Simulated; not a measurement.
Species: Os14+. Configuration: [Kr] 4d10 4f14 5s2.

All-electron calculation, scalar-relativistic Kohn-Sham, LDA (Slater exchange, Perdew-Wang correlation), spin-polarised, spherical densities, finite nucleus; Fermi nuclear charge, rms radius 5.4126 fm. Program: a radial shooting solver on a logarithmic mesh with Libxc functionals.

Energy parts (hartree):
| part | energy |
|---|---|
| total | -17176.2543 |
| kinetic | 19030.7559 |
| electron-nucleus | -41942.9768 |
| Hartree | 6054.6326 |
| exchange-correlation | -318.6661 |

Orbitals (lengths in bohr, moments of r in powers of bohr; <r^-3> diverges for s and p1/2; r(max) is where P^2 peaks; r(90%) holds 90 % of the orbital's charge):
| orbital | occ. | eigenvalue (hartree) | r(max) | <r^-3> | r(90%) | <r> |
|---|---|---|---|---|---|---|
| 1s | 2 | -2721.896 | 0.01104 | - | 0.0324 | 0.01775 |
| 2s | 2 | -482.4910 | 0.06345 | - | 0.116 | 0.07494 |
| 2p | 6 | -421.7645 | 0.05219 | 21890 | 0.110 | 0.06728 |
| 3s | 2 | -119.8532 | 0.1789 | - | 0.284 | 0.1940 |
| 3p | 6 | -102.0098 | 0.1774 | 4935 | 0.291 | 0.1945 |
| 3d | 10 | -82.01797 | 0.1443 | 626.9 | 0.273 | 0.1761 |
| 4s | 2 | -33.00031 | 0.4046 | - | 0.619 | 0.4314 |
| 4p | 6 | -27.12967 | 0.4247 | 1171 | 0.665 | 0.4582 |
| 4d | 10 | -19.82220 | 0.4336 | 129.1 | 0.724 | 0.4853 |
| 4f | 14 | -11.63621 | 0.4012 | 24.42 | 0.843 | 0.5272 |
| 5s | 2 | -12.44025 | 0.8761 | - | 1.29 | 0.9204 |

The highest occupied level is 4f at -316.64 eV. Summed over all electrons, <r^2> = 11.88 bohr^2, which gives a Langevin (diamagnetic) susceptibility term of -9.41 x 10^-6 cm^3/mol. The density falls to 0.001 e/bohr^3 at r = 1.90 bohr.

Run time: the run behind this took 0.19 s on one thread (processor not recorded).
